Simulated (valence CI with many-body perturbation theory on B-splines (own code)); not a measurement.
## Questions on Lv102+

Computed by valence CI with perturbative core correlation (CI+MBPT): four valence electrons over a frozen Dirac-Fock core [Ne], a basis of 11 s, 11 p, 9 d, 7 f, 5 g, 2 h, 1 i functions for each j, with the one-electron correlation potential Σ1 (screened to all orders), the two-electron term Σ2, the three-electron term Σ3, Breit, model QED; selected single and double excitations, second order for the rest (own B-spline code, finite nucleus).

No measured spectrum was set against this ion. As an estimate, large intervals hold to a few tenths of a per cent, small ones and those within an open d or f shell to about a per cent. The start configuration was taken from a lighter ion of the sequence.

Levels are named by their leading jj configuration (3d3/2^4 stands for four electrons in 3d with j = 3/2), which in mixed levels can hold well under half, so a name can repeat and another be missing.

Rates and lifetimes use the calculated energies. Strong lines usually hold to 10 to 20 %, long lifetimes can be off by a factor of two.

(1) What is the ground level?

(2) What is the ionisation energy?

(3) Where does the other parity begin?

(4) How well does LS coupling describe the low levels?

(5) What are the static dipole polarisabilities of the lowest levels?

(6) Name the longest-lived excited levels whose lifetime is computed, and their main decay.

Results:

(1) (3s^2 3p1/2^2) J=0, composition 67 % 3s²3p² ³P + 33 % 3s²3p² ¹S.

(2) 21402 eV.

(3) At (3s 3p1/2^2 3p3/2) J=2, 4002.9 eV.

(4) Among the lowest 20 levels the leading LS term, summed over configurations, holds 58 % on average. For single configurations the figures are 55 % in LS and 93 % in jj coupling. Terms mix most in the J = 2 level at 5098.9 eV, where the leading one holds 27 %.

(5) (3s^2 3p1/2^2) J=0 0.000108 bohr³, of which the core gives 5.28e-06.

(6) (3s^2 3p1/2 3d3/2) J=2 at 4059.6 eV lives 31.2 ps, mostly by E1 to (3s^2 3p1/2 3p3/2) J=2; (3s^2 3p1/2 3p3/2) J=2 at 3683.1 eV lives 23.2 ps, mostly by E2 to (3s^2 3p1/2^2) J=0; (3s 3p1/2^2 3p3/2) J=2 at 4002.9 eV lives 13.1 ps, mostly by E1 to (3s^2 3p1/2 3p3/2) J=1.

Time and hardware: the calculation behind this needed 3.8 min (wall time) on one thread of Arm Neoverse V1. The host was shared with other jobs.
